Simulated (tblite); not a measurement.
Isomers of C7H13P. Method: GFN2-xTB as coded in tblite; computed harmonic values from a numerical Hessian at the method's own geometry, unscaled. This tight-binding method is rough: wavenumbers can miss measured ones by several per cent, in bad cases by 10 to 20. One conformer each.

Electronic energies: GFN2-xTB at the same geometries; isomer energies are rough at this level and their order can be wrong.

| SMILES | electronic energy, lowest = 0 (kcal/mol) |
| --- | --- |
| C=C[C@@H]1CP1C(C)C | 22.0 |
| C=C(C)P(C)C1CC1 | 23.7 |
| CC(C)P1CC=CC1 | 0.0 |

How do GFN2-xTB zero-point energies change the relative energies?

```csv
SMILES,ZPE (kcal/mol),of it from modes above 1550 cm⁻¹,electronic (kcal/mol),"with ZPE, lowest = 0 (kcal/mol)",lowest mode (cm⁻¹),rings
CC(C)P1CC=CC1,112.7,58.1,0.0,0.0,44,1
C=C[C@@H]1CP1C(C)C,112.0,58.7,22.0,21.3,46,1
C=C(C)P(C)C1CC1,111.4,59.0,23.7,22.3,42,1
```

The zero-point energies span 1.3 kcal/mol, from `C=C(C)P(C)C1CC1` to `CC(C)P1CC=CC1`. The order is unchanged.

What do entropy and thermal enthalpy add at 298.15 K and 1 bar (rigid rotor, harmonic oscillator, one conformer each)?

```tsv
SMILES	point group	symmetry number	S (cal/(mol K))	H − H(0) (kcal/mol)	ZPE + H − H(0) − TS (kcal/mol)
CC(C)P1CC=CC1	Cs	1	95.8	6.68	90.8
C=C[C@@H]1CP1C(C)C	C1	1	99.4	7.11	89.5
C=C(C)P(C)C1CC1	C1	1	100.5	7.25	88.7
```

Time and hardware: 3 timed runs behind this (GFN2-xTB harmonic vibrations; inputs of 21 atoms) needed 0.7 to 1.4 s of wall time each, on one thread of various Arm Neoverse processors. The hosts were shared, so the times are rough.
